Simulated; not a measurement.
Species: the francium ion Fr85+. Configuration: [He]. Calculated with a radial shooting solver on a logarithmic mesh with Libxc functionals: scalar-relativistic Kohn-Sham, PBEsol, spin-polarised, spherical densities, finite nucleus; Fermi nuclear charge, rms radius 5.6951 fm.

Normalised radial functions P(r) = r R(r), r in bohr:

```
   r/bohr * 1s (the largest magnitude, 7.24, reaches the edge; | marks zero)
0.0005785 |             *
0.0006681 |              *
0.0007777 |                *
0.0008982 |                  *
 0.001046 |                    *
 0.001208 |                      *
 0.001395 |                        *
 0.001624 |                           *
 0.001875 |                             *
 0.002183 |                                *
 0.002521 |                                   *
 0.002935 |                                      *
 0.003389 |                                         *
 0.003914 |                                            *
 0.004557 |                                               *
 0.005263 |                                                 *
 0.006127 |                                                   *
 0.007075 |                                                     *
 0.008171 |                                                      *
 0.009513 |                                                      *
  0.01099 |                                                     *
  0.01279 |                                                   *
  0.01477 |                                                *
  0.01706 |                                            *
  0.01986 |                                       *
  0.02293 |                                 *
   0.0267 |                           *
  0.03083 |                     *
   0.0359 |               *
  0.04146 |          *
  0.04788 |      *
  0.05574 |   *
```

1s: eigenvalue -113622 eV, 0 radial nodes, <r> = 0.0147 bohr, 90 % of the charge inside 0.0271 bohr.

The calculation behind this needed 0.04 s of wall time on one thread (processor not recorded).
